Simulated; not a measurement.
Li II, configuration [He] (the NIST ground configuration).

Method: non-relativistic Kohn-Sham, PBE, spin-polarised, spherical densities, point nucleus; computed with a radial shooting solver on a logarithmic mesh with Libxc functionals.

Energy parts (hartree):
| part | energy |
|---|---|
| total | -7.25675 |
| kinetic | 7.21521 |
| electron-nucleus | -16.08950 |
| Hartree | 3.27864 |
| exchange-correlation | -1.66111 |

Orbitals (lengths in bohr, moments of r in powers of bohr; r(max) is where P^2 peaks; r(90%) holds 90 % of the orbital's charge):
| orbital | occ. | eigenvalue (hartree) | r(max) | <r^4> | r(90%) | <1/r> |
|---|---|---|---|---|---|---|
| 1s | 2 | -2.22000 | 0.3605 | 0.5798 | 1.05 | 2.682 |

The highest occupied level is 1s at -60.409 eV. Summed over all electrons, <r^2> = 0.9197 bohr^2, which gives a Langevin (diamagnetic) susceptibility term of -0.728 x 10^-6 cm^3/mol. The electron density at the nucleus is 13.87 e/bohr^3. The density falls to 0.001 e/bohr^3 at r = 1.86 bohr. For comparison, the ionisation energy in NIST's Atomic Spectra Database is 75.640 eV (theoretical). In exact Kohn-Sham theory the highest level is minus the ionisation energy, but local and semilocal functionals leave it too shallow, through self-interaction and a potential that decays too fast; potentials with the right tail come closer. Virial ratio -V/T = 2.00576.

Time and hardware: the run behind this took 0.04 s on one thread (processor not recorded).
